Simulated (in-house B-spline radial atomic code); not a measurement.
## Ionising Cm3+ with different functionals

Computed with a B-spline radial code for spherical atoms: four-component Dirac-Coulomb Hamiltonian, Fermi nucleus of rms radius 5.81532 fm, spin-restricted, spherical fractional occupations for the functionals, and exact exchange of hybrids averaged over the configuration. The ionisation energy is the difference of two self-consistent energies, [Rn] 5f7 → [Rn] 5f6, without Breit or QED terms; ε is the level of the shell that loses the electron (mean over j). The electron is taken from both j subshells in proportion to 2j + 1, so the result is a j average, not the step between ground levels.

```
   method                    rung  ΔSCF (eV)  -ε(5f) (eV)
    B3LYP           global hybrid      37.63        32.07
    HSE06  range-separated hybrid      37.54        32.05
  LC-wPBE  range-separated hybrid      37.60        35.23
CAM-B3LYP  range-separated hybrid      37.50        33.91
```

Problem. Among the functionals, which spreads more, the ΔSCF values or the orbital energies?

Solution. The orbital energies: ΔSCF values span about 0.13 eV and the orbital energies 3.19 eV; here energy differences depend much less on the functional than eigenvalues do.

Problem. How do they compare with the NIST value?

Solution. NIST lists 37.7 eV ± 0.4 (semi-empirical, ground level to ground level). Errors run from -0.20 to -0.07 eV; all lie within about twice that uncertainty, so the table can't rank the methods.

Run times: 4 timed runs behind this took 2.5 to 12 s of wall time each, on one thread (processor not recorded).
